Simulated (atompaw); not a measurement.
# neptunium (Np): variants of one PAW (atompaw) potential

Base potential:

```
Element                 : neptunium (Np)
Generator               : atompaw 4.2.0.5
Type                    : PAW
Functional              : LDA (PW92)
Relativity              : scalar-relativistic
Frozen core             : [Xe] 4f14 5d10
Valence charge          : 15
Reference configuration : 5f3 6s2 6p6 6d2 7s2 7p0
Partial waves           : 6s (bound): rc 1.60 bohr; 7s (bound): rc 3.00 bohr; 6p (bound): rc 3.00 bohr; 7p (bound, empty): rc 3.00 bohr; 6d (bound): rc 3.00 bohr; 6d channel at 0.35 Ry: rc 3.00 bohr; 5f (bound): rc 3.00 bohr; 5f channel at -0.15 Ry: rc 3.00 bohr
Local potential         : bessel scheme, radius 2.05 bohr
Core correction         : smooth core density matched at 1.60 bohr
Augmentation charge     : besselshape compensation charge, radius 2.75 bohr; PAW radius 3.00 bohr; waves and projectors: custom polynom2 7 10 vanderbiltortho
```

All-electron outer shells of the reference configuration (LDA (PW92), scalar-relativistic, ld1.x):

```csv
shell,level (eV),outermost node (bohr),outermost maximum (bohr)
5p,-222.01,0.40,0.69
5d,-109.12,0.42,0.78
6s,-53.11,0.76,1.31
6p,-26.29,0.86,1.56
5f,-7.64,0.43,1.00
7s,-4.85,1.69,3.29
6d,-3.21,1.04,2.26
7p,-1.30,2.12,4.68
```

Cutoffs, loose and tight: the cutoffs (Ry, on a coarse ladder) from which the occupation-weighted sum of valence levels, in a spherical-Bessel basis at the reference potential, stays within 10 and 1 mRy of its value at 400 Ry. They see the waves, projectors and local potential, not the compensation charge or the core. A dash means not determined.

A true bound ghost makes a file unfit for plane-wave use even where its test errors are small: the radial tests pick states by their node count and pass the ghost by.

```csv
change,outcome,"cutoff, loose","cutoff, tight",bound ghosts
base,generated,25 Ry,50 Ry,s
"all radii scaled by about 0.85 (s 1.36, p 2.56, d 2.56, f 2.56 bohr); local potential bessel scheme, radius 1.74 bohr; augmentation besselshape compensation charge, radius 2.34 bohr; PAW radius 2.56 bohr; waves and projectors: custom polynom2 7 10 vanderbiltortho; core correction smooth core density matched at 1.36 bohr",generated,40 Ry,140 Ry,none
reference 5f5 6s2 6p6 6d0 7s2 7p0,generated,25 Ry,55 Ry,s
"local potential bessel scheme, radius 2.76 bohr",generated,25 Ry,50 Ry,none
core correction smooth core density matched at 2.48 bohr,generated,25 Ry,50 Ry,s
wave 6p (bound): rc 3.00 bohr becomes 6p (bound): rc 1.86 bohr,generated,21 Ry,40 Ry,s
"augmentation besselshape compensation charge, radius 2.18 bohr; PAW radius 3.00 bohr; waves and projectors: custom polynom2 7 10 vanderbiltortho",generated,25 Ry,50 Ry,s
wave 5f channel at -0.15 Ry: rc 3.00 bohr becomes 5f channel at 1.79 Ry: rc 3.00 bohr,generated,25 Ry,50 Ry,s
```

Question: What comes out with this change to the base: local potential troulliermartins scheme with l = 4 at 1 Ry, radius 2.05 bohr?

Answer: outcome: generated; cutoff, loose: 25 Ry; cutoff, tight: 50 Ry; bound ghosts: s, p.

Run times: 9 timed runs behind this needed 25 to 52 s of wall time each (median 26 s), on one thread (processor not recorded).
